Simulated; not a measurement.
Input (RPA@PBE/cc-pV(T+d)Z):
A basis named .json is the Basis Set Exchange file of that set.

Input:
```yaml
crystal:
  periodic: [false, false, false]
  atoms:
    - {symbol: Si, position_ang: [-0.36500329, -0.33486679, -0.05555181]}
    - {symbol: O, position_ang: [-1.47066482, -1.34923935, -0.22382837]}
    - {symbol: Cl, position_ang: [-0.40165457, 1.56710758, -0.72588034]}
    - {symbol: Cl, position_ang: [1.39432308, -0.65639877, 0.87695989]}
basis:
  gaussian:
    orbitals: cc-pV_T+d_Z.json
hamiltonian:
  xc: pbe
magnetization: {spin_polarized: false}
correlation: {method: rpa, electrons: outside_noble_gas}
```

End of the output:

```
integrals: 0.15 GiB planned
907 factors; integrals over basis functions are off by at most 1.4e-3 eV
mean field: 0.77 GiB planned
mean field evaluation 1: about -34949.2120 eV, gradient 7.4e1 eV
mean field evaluation 2: about -34949.2059 eV, gradient 7.4e1 eV
mean field evaluation 4: about -34956.1974 eV, gradient 3.1e1 eV
mean field evaluation 8: about -34958.8935 eV, gradient 3.4e-1 eV
mean field evaluation 16: about -34958.8921 eV, gradient 9.3e-4 eV
mean field -34958.89209835 eV, -1284.7155886264 hartree, gradient 7.8e-6 eV, S^2 0.000000; 0 other end points of the search recorded, 0 dependent functions left out
16 core orbitals not correlated
reference -34910.43509418 eV, -1282.9348265682 hartree; 12, 12 occupied and 119, 119 virtual orbitals, 907 factors
Total energy: -34941.43988002 eV, -1284.0742314323 hartree
```
